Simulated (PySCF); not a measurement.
# NQR parameters of `[GeH3][Te][GeH3]`, Ge2H6Te

Cartesian coordinates in Å; atom numbers follow the order of the lines, from 1:
```xyz
9

Te    0.0146   -0.0575   -1.8365
Ge    1.8338   -0.0227   -0.0330
H     1.6233    1.1895    0.8928
H     3.1847    0.0887   -0.7582
H     1.7761   -1.3148    0.8011
Ge   -1.8034    0.0038   -0.0312
H    -3.1534   -0.1422   -0.7498
H    -1.7473    1.3413    0.7289
H    -1.5957   -1.1556    0.9602
```

Method: field gradients with picture change at PBE0/pcSseg-1 (x2c-TZVPall-2c with s functions decontracted on Ge, x2c-TZVPall-2c with s functions decontracted on Te), two-component X2C with spin–orbit coupling (screened-nuclear two-electron part), gas phase, finite nuclei, structure from PBE0-D3(BJ)/def2-SVP; PySCF integrals, density fitting.

Quadrupole moments (barn): 73Ge -0.196.

(1) Give Vzz, the asymmetry η and eQq/h.

(2) What do the heavy atoms' gradients become without picture change?

Results:

(1) 
| nucleus | atoms | Vzz (au) | η | eQq/h (MHz) |
| --- | --- | --- | --- | --- |
| 73Ge | Ge2/Ge6 | 1.165 | 0.02 | -53.6 |

(2) 
```tsv
atoms	with picture change	without
Te1	-7.832	-8.518
Ge2/Ge6	1.165	1.203
```

Vzz in au. Without picture change the untransformed operator acts on decoupled orbitals, whose amplitude near the nucleus is too large.

Cost: the PySCF run behind this (9 atoms in its input) took 5.5 min of wall time on one thread of Arm Neoverse V2, with a peak memory of 1.7 GiB. The host was shared with other jobs, which can slow a run.
